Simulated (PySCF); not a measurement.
Match the calculated data to a structure.

All candidates are C5H4ClN.

| technique | computed result |
| --- | --- |
| NMR, other nuclei | isotropic shieldings of nuclei other than C and H, by class: -98 (1 N), 731 (1 Cl) ppm [GIAO B97-2/pcSseg-2] |
| 1H NMR | chemical shifts (computed TMS as zero) by class: 8.92 (1 H), 8.72 (1 H), 7.80 (1 H), 7.31 (1 H) ppm [GIAO B97-2/pcSseg-2] |
| 13C NMR | chemical shifts (computed TMS as zero) by class: 157.9 (1 C), 154.9 (1 C), 144.6 (1 C), 142.2 (1 C), 129.4 (1 C) ppm [GIAO B97-2/pcSseg-2] |
| Dipole | 2.05 D [B97-2/pcSseg-2] |
| Rotational structure | rotational constants A, B, C: 5.924, 1.618, 1.271 GHz [PBE0-D3(BJ)/def2-TZVP] |

Electronic properties: PySCF, gas phase, density fitting. Levels stand in brackets. Geometry: PBE0-D3(BJ)/def2-TZVP; no solvent, vibrations or thermal averaging. NMR values are class means; diastereotopic atoms form classes of their own.

Task: Which candidate is it?
A. `Clc1cccnc1` (3-chloropyridine)
B. `Clc1ccccn1` (2-chloropyridine)
C. `Clc1ccncc1` (4-chloropyridine)

Result: A. It is `Clc1cccnc1`. Numbering: `[Cl:1][c:2]1[cH:3][cH:4][cH:5][n:6][cH:7]1`. Its formula, C5H4ClN, gives 4 degrees of unsaturation: 1 ring and 3 π bonds in the structure found (Kekulé form). 5 carbons fall into 5 classes; from least to most shielded: aromatic CH next to a ring nitrogen [C7] (157.9 ppm), aromatic CH next to a ring nitrogen [C5] (154.9 ppm), aromatic C–Cl carbon [C2] (144.6 ppm), aromatic CH carbon [C3] (142.2 ppm), aromatic CH carbon [C4] (129.4 ppm). Hydrogen classes from least to most shielded: 1 H on an aromatic CH next to a ring nitrogen, C7 (8.92 ppm), 1 H on an aromatic CH next to a ring nitrogen, C5 (8.72 ppm), 1 H on an aromatic CH carbon, C3 (7.80 ppm), 1 H on an aromatic CH carbon, C4 (7.31 ppm). The other shieldings belong to: -98 ppm, pyridine-type nitrogen [N6]; 731 ppm, aryl chlorine [Cl1]. The optimised geometry has point group Cs and is an asymmetric top.

The others, at the same levels:
- `Clc1ccccn1` fails: its computed 13C shifts are 166.8 (1 C), 157.5 (1 C), 144.3 (1 C), 130.8 (1 C), 126.7 (1 C) ppm, 1H shifts are 8.65 (1 H), 7.74 (1 H), 7.46 (1 H), 7.24 (1 H) ppm and dipole moment is 3.35 D (against 2.05 D).
- `Clc1ccncc1` fails: it has 3 carbon classes against 5; its computed 13C shifts are 158.9 (2 C), 157.3 (1 C), 130.1 (2 C) ppm, 1H shifts are 8.79 (2 H), 7.41 (2 H) ppm and dipole moment is 0.73 D (against 2.05 D).

Wall-clock times with 11 atoms in the input: B97-2/pcSseg-2 NMR shielding (3 runs), 38 to 54 s each; PBE0-D3(BJ)/def2-TZVP geometry optimisation, 3.2 min. They ran on one thread of various AMD EPYC and Arm Neoverse processors. Each time covers all that its run computed. The hosts were shared with other jobs, which can slow a run.
